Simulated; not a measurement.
One change: `BCB(N)[SiH3]` becomes `NB([SiH3])CF`.

PBE0-D4/def2-TZVP geometries, multiplicity 1. Each molecule was computed in one conformer, which needn't be the lowest.

```csv
property,`BCB(N)[SiH3]`
HOMO–LUMO gap (ωB97M-V/def2-TZVPP) / eV,10.39
HOMO energy (PBE/def2-TZVPP) / eV,-6.55
HOMO energy (ωB97M-V/def2-TZVPP) / eV,-9.86
size of the dipole moment (PBE/def2-TZVPP) / D,2.34
size of the dipole moment (B3LYP/def2-TZVPP) / D,2.26
LUMO energy (B3LYP/def2-TZVPP) / eV,-1.61
```

Q: Give the same properties after the change, and the shifts. (Estimate.)

A: the program gave:
```csv
property,`NB([SiH3])CF`,shift
HOMO–LUMO gap (ωB97M-V/def2-TZVPP) / eV,11.71,1.32
HOMO energy (PBE/def2-TZVPP) / eV,-6.68,-0.13
HOMO energy (ωB97M-V/def2-TZVPP) / eV,-10.19,-0.33
size of the dipole moment (PBE/def2-TZVPP) / D,1.26,-1.08
size of the dipole moment (B3LYP/def2-TZVPP) / D,1.20,-1.06
LUMO energy (B3LYP/def2-TZVPP) / eV,-0.62,0.99
```

With PBE0 the HOMO falls by 0.29 eV and the LUMO rises by 0.99 eV, so the gap widens by about 1.28 eV. PBE moves the HOMO by -0.13 eV and ωB97M-V by -0.33 eV. Dipoles are sizes alone; their direction can turn.

B3LYP here is the variant with VWN-RPA as its local correlation; programs differ in this.

Positive LUMOs are unbound, so they and the gaps depend on the basis.

Wall times of runs on species here (12 to 14 atoms): PBE0-D4/def2-TZVPP single point (2 runs), 2.4 to 2.7 s each; B97M-V/def2-TZVPP single point, 6 s; PBE0-D4/def2-TZVP relaxation (2 runs), 39 to 70 s each; PBE0-D4/def2-TZVP vibrational analysis, 2.3 min. They ran on 4 threads of Arm Neoverse V2 or Intel Xeon Platinum 8581C. The hosts were shared, and the program was a development build.
